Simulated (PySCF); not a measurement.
A species of formula C9H11F has this rotational fingerprint, computed with PBE0/pcSseg-1 in PySCF (dipole) on a GFN2-xTB geometry, gas phase:

* Rotational constants: A = 3080, B = 724.3, C = 599.7 MHz
* Dipole components: |μa| = 1.46 D, |μb| = 0.36 D, |μc| = 0.05 D
* Inertial defect: -19.03 u·Å²
* κ: -0.90

Question: Which structure is it? (One computed conformer of each.)
A. `[CH3:1][CH2:2][C@H:3]([F:4])[c:5]1[cH:6][cH:7][cH:8][cH:9][cH:10]1` with C1–C2–C3–F4 66°, C2–C3–C5–C6 -75°
B. `[CH3:1][C@@:2]1([F:3])[CH:4]=[CH:5][CH:6]=[C:7]1[CH:8]1[CH2:9][CH2:10]1` with C6–C7–C8–C9 -25°
C. `[CH:1]#[C:2][CH2:3][C@:4]1([CH:5]=[CH2:6])[CH2:7][C@H:8]([F:9])[CH2:10]1` with C2–C3–C4–C5 -179°, C3–C4–C5–C6 -83°, C3–C4–C7–C8 -128°, C4–C7–C8–F9 128°, C7–C8–C10–C4 -11°, C3–C4–C10–C8 128°
D. `[CH2:1]=[CH:2][C:3]1=[CH:4][C:5]([CH2:6][F:7])=[CH:8][CH2:9][CH2:10]1` with C1–C2–C3–C4 174°, C4–C5–C6–F7 178°, C3–C4–C5–C6 166°, C5–C8–C9–C10 32°, C8–C9–C10–C3 -45°, C2–C3–C10–C9 -153°
E. `[CH3:1][CH2:2][c:3]1[cH:4][cH:5][c:6]([F:7])[cH:8][c:9]1[CH3:10]` with C1–C2–C3–C4 88°

Answer: D. It is C=CC1=CC(CF)=CCC1, an asymmetric top, point group C1. The candidates at the same level (rigid rotor, commonest isotopes):

| SMILES | A (MHz) | B (MHz) | C (MHz) | μa (D) | μb (D) | μc (D) | Δ (u·Å²) | point group | rotor |
| --- | --- | --- | --- | --- | --- | --- | --- | --- | --- |
| C#CC[C@]1(C=C)C[C@H](F)C1 | 1589 | 1214 | 805.0 | 1.98 | 0.38 | 0.29 | -106.50 | C1 | asymmetric top |
| CC[C@H](F)c1ccccc1 | 2447 | 907.9 | 851.3 | 0.56 | 1.55 | 0.28 | -169.51 | C1 | near-prolate asymmetric top |
| CCc1ccc(F)cc1C | 2483 | 909.0 | 712.0 | 2.23 | 0.18 | 0.20 | -49.69 | C1 | asymmetric top |
| C[C@@]1(F)C=CC=C1C1CC1 | 2182 | 1079 | 900.1 | 0.92 | 0.64 | 1.54 | -138.52 | C1 | asymmetric top |
| C=CC1=CC(CF)=CCC1 | 3080 | 724.3 | 599.7 | 1.46 | 0.36 | 0.05 | -19.03 | C1 | asymmetric top |

`C[C@@]1(F)C=CC=C1C1CC1` has C 50 % too high; `C#CC[C@]1(C=C)C[C@H](F)C1` has B 68 % too high; `CCc1ccc(F)cc1C` has B 25 % too high; `CC[C@H](F)c1ccccc1` has C 42 % too high. No structure here is proved a minimum.

Timing: 5 timed runs behind this (PBE0/pcSseg-1 NMR shielding; inputs of 21 atoms) took 43 s to 1.7 min of wall time each (median 50 s), on one thread of various Arm Neoverse processors (where recorded). Some hosts were shared, so the times are rough.
